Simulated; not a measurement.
The gradient vanishes at this geometry of RuF6 (point group D3d).

```xyz
7

Ru     0.0000     0.0000     0.0001
F      1.1099    -0.4171    -1.3870
F     -1.1100     0.4173     1.3869
F     -1.1323     0.8078    -1.1814
F     -0.8830    -1.5843    -0.1994
F      0.8831     1.5843     0.1994
F      1.1323    -0.8080     1.1815
```
Charge 0, spin multiplicity 3.

Q: Minimum or saddle, according to B3LYP (VWN5)/def2-TZVP with def2 ECPs, unrestricted?

A: Minimum. Harmonic wavenumbers (cm⁻¹): 150, 150, 212, 234, 238, 277, 294, 297, 298, 442, 443, 693, 726, 726, 730. No other multiplicity that converged ends lower. At this point <S²> = 2.01. Spin–orbit coupling is left out, which matters for heavy atoms.
